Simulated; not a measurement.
`[F][GeH]1[BH][CH2]1`. The species carries charge 0 and has multiplicity 1. Correlated methods include outer-core shells of Ge, which these sets cover unevenly. Scalar relativity is left out up to krypton.

Cartesian coordinates in Å:
```
F -2.466 -0.940 -0.262
Ge -0.816 -0.880 0.290
B 0.663 -0.298 -0.858
C 0.858 0.784 0.092
H -0.982 -0.738 1.814
H 0.810 -0.435 -2.026
H 0.765 0.727 1.178
H 1.167 1.780 -0.227
```

Task: Give the diagnostics of a CCSD(T)/def2-TZVPP run (frozen core). (An estimate is asked.)

Result: The calculation gave: T1 = 0.0133, largest single amplitude 0.027, largest double 0.065, (T) share of the correlation energy 4.0 %, 10 CCSD cycles. The RHF solution is stable towards an unrestricted one. T1 lies under the customary mark of 0.02 for closed shells.
